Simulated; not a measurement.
Ge(OAc)2 (C4H6GeO4), relaxed as a singlet with RKS PBE-D4/def2-SVP, starting from the GFN2-xTB geometry. Force threshold 0.02 eV/Å.

Start:

```xyz
15

Ge    1.632   -0.860    0.814
O    -0.187   -2.201    0.927
C    -0.776   -1.200    1.366
C    -2.235   -1.231    1.701
O    -0.131   -0.112    1.533
H    -2.519   -2.228    2.027
H    -2.796   -0.990    0.799
H    -2.460   -0.490    2.463
O     2.064    1.207    0.014
C     1.480    0.825   -1.015
C     1.271    1.740   -2.182
O     1.038   -0.369   -1.083
H     2.101    2.438   -2.258
H     0.358    2.308   -2.011
H     1.160    1.162   -3.095
```

Task: Estimate the energy that the relaxation releases and the steps that it takes.

Result: 0.14 eV, in 28 steps; 63 s on 4 threads of Arm Neoverse V1 on a shared host. The force fell under the threshold at step 17, but the optimiser went on. No frequencies were taken in this run, so the end may be a saddle point.

Task: Does the start keep its bonding and symmetry?

Result: By distances, no bond broke or formed. The bond that changes most is C10–O12, from 1.27 to 1.30 Å (atoms count from 1). Point group C2 at the start, C2 at the end, both within 0.05 Å.

Task: Predict the relaxed structure.

Result: 
```tsv
atom	x (Å)	y (Å)	z (Å)
Ge1	1.5885	-0.8427	0.7905
O2	-0.2426	-2.1481	0.7761
C3	-0.8088	-1.1800	1.3549
C4	-2.2413	-1.2322	1.8044
O5	-0.1257	-0.0933	1.5625
H6	-2.6498	-2.2500	1.6766
H7	-2.8347	-0.5146	1.2012
H8	-2.3174	-0.9078	2.8609
O9	1.9214	1.2591	0.0586
C10	1.4526	0.8394	-1.0353
C11	1.3382	1.7106	-2.2539
O12	1.0449	-0.3934	-1.1059
H13	1.8428	2.6784	-2.0859
H14	0.2644	1.8847	-2.4723
H15	1.7675	1.1899	-3.1324
```
Bond lengths: 4 × C–O 1.26 to 1.30 Å; 2 × C–C 1.50 Å; 2 × Ge–O 2.02 Å; 6 × C–H 1.10 to 1.11 Å.
